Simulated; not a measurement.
Values are calculated unless marked as measured or tabulated.
Ionisation ladder of krypton, from Kr I to Kr VIII. Each ion is in the ground configuration listed by NIST, and IE = E(next ion) - E(this ion). Code: a radial shooting solver on a logarithmic mesh with Libxc functionals. Model: Dirac Kohn-Sham, PBEsol, spin-unpolarised, spherical densities, finite nucleus; open shells are shared between the two j in proportion to 2j + 1; Fermi nuclear charge, rms radius 4.1884 fm.

species      configuration  E (hartree)  IE, Delta-SCF (eV)  -e(HOMO) (eV)   HOMO  IE, NIST (eV)       kind  error (eV)
Kr I                  [Kr]  -2788.66911              14.291          9.032  4p3/2         14.000       exp.      +0.291
Kr II    [Ar] 3d10 4s2 4p5  -2788.14392              25.186         19.309  4p3/2         24.360       exp.      +0.826
Kr III   [Ar] 3d10 4s2 4p4  -2787.21837              37.099         30.720  4p3/2          35.84       exp.      +1.261
Kr IV    [Ar] 3d10 4s2 4p3  -2785.85500              49.854         43.049  4p3/2           50.9       exp.      -0.996
Kr V     [Ar] 3d10 4s2 4p2  -2784.02291              63.309         56.145  4p3/2           64.7  semi-emp.      -1.381
Kr VI    [Ar] 3d10 4s2 4p1  -2781.69634              77.323         69.871  4p3/2           78.5  semi-emp.      -1.167
Kr VII       [Ar] 3d10 4s2  -2778.85478              110.28         102.31  4s1/2         109.13     theory        +1.1
Kr VIII      [Ar] 3d10 4s1  -2774.80213              126.39         118.28  4s1/2         125.80       exp.        +0.6

Reference values: NIST Atomic Spectra Database (exp. = measured, semi-emp. = semi-empirical, theory = theoretical value adopted there). Errors are taken from the NIST values before rounding. The ionisation energy per charge of the ion left behind rises most, in proportion, at Kr VII ([Ar] 3d10 4s2), from 12.887 to 15.754 eV. Against the entries that are not theoretical the mean signed error is +0.6 % and the largest +3.5 %. Spin polarisation and multiplet splitting are left out, so open shells lie too high by an amount that depends on their filling. Sharing an open shell by 2j + 1 raises it above the true ground level by a part of the spin-orbit splitting, which enters the differences from NIST.

Beside tabulated values, note that spin-unpolarised runs miss the spin-polarisation part of the exchange energy of open shells.

Cost: 9 timed runs behind this took 0.11 to 5.4 s of wall time each (median 0.13 s), on one thread (processor not recorded).
